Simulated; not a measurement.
Strength of the C–C bond: C2H8O2Si → SiH(CH2)(OH)2 + CH3

Species: C2H8O2Si `CC[SiH](O)O`, singlet; SiH(CH2)(OH)2, doublet; CH3 (methyl radical) `[CH3]`, doublet. 

Shapes, held fixed at every level: PBE0-D4/def2-TZVP. Flexible molecules stand in one conformer, not always the lowest. Programs: an electronic-structure code. Electronic energies: no zero-point or thermal term.

```json
{"level": "HF/def2-TZVPP", "kind": "Hartree–Fock", "ΔE (kJ/mol)": "+251.0", "less CCSD(T)/CBS estimate": "-141.0", "core time (sum over the molecules)": "–"}
{"level": "r2SCAN-D4/def2-TZVPP", "kind": "meta-GGA", "ΔE (kJ/mol)": "+358.5", "less CCSD(T)/CBS estimate": "-33.5", "core time (sum over the molecules)": "40 s"}
{"level": "B3LYP-D4/def2-TZVPP", "kind": "global hybrid", "ΔE (kJ/mol)": "+373.7", "less CCSD(T)/CBS estimate": "-18.3", "core time (sum over the molecules)": "36 s"}
{"level": "PBE0-D4/def2-TZVPP", "kind": "global hybrid", "ΔE (kJ/mol)": "+386.4", "less CCSD(T)/CBS estimate": "-5.6", "core time (sum over the molecules)": "24 s"}
{"level": "wB97M-V/def2-TZVPP", "kind": "range-separated hybrid", "ΔE (kJ/mol)": "+395.6", "less CCSD(T)/CBS estimate": "+3.6", "core time (sum over the molecules)": "85 s"}
{"level": "wB97X-V/def2-TZVPP", "kind": "range-separated hybrid", "ΔE (kJ/mol)": "+396.8", "less CCSD(T)/CBS estimate": "+4.8", "core time (sum over the molecules)": "63 s"}
{"level": "CCSD(T)/def2-TZVPP", "kind": "coupled cluster or CI", "ΔE (kJ/mol)": "+384.4", "less CCSD(T)/CBS estimate": "-7.6", "core time (sum over the molecules)": "20 min"}
{"level": "CCSD(T)/CBS estimate", "kind": "coupled cluster or CI", "ΔE (kJ/mol)": "+392.0", "less CCSD(T)/CBS estimate": "0.0", "core time (sum over the molecules)": "23 min"}
```

The highest level, CCSD(T)/CBS estimate, gives ΔE = +392.0 kJ/mol; the levels span +251.0 to +396.8. The column of differences is taken from that level and isn't an error. Hartree–Fock misses the correlation of the pair that is broken and comes out low. No measured value is set beside it here. Open shells run unrestricted unless RO is named. The CBS estimate extrapolates MP2 from def2-TZVPP and def2-QZVPP and adds CCSD(T) − MP2 in the triple-zeta set, cores frozen. Core time is wall time times threads, on shared x86 and Arm servers, and rough.

Timing: 20 of the runs behind this (inputs of 4 to 13 atoms) took 0.35 s to 5 min of wall time each (median 5.8 s), on 2 to 4 threads of AMD EPYC 7R13 (where recorded), plus one NVIDIA H100 GPU for one of the runs. Among them: PBE0-D4/def2-TZVPP single point (3 runs), 0.35 to 4.3 s each on 2 to 4 threads; r2SCAN-D4/def2-TZVPP single point (3 runs), 0.9 to 7 s each on 2 to 4 threads; wB97X-V/def2-TZVPP single point (3 runs), 1.1 to 11 s each on 2 to 4 threads; PBE0-D4/def2-TZVP vibrational analysis (2 runs), 3.1 s to 3.3 min each on 2 to 4 threads. Each time covers all that its run computed. Some hosts and some GPUs were shared, and the program was a development build.
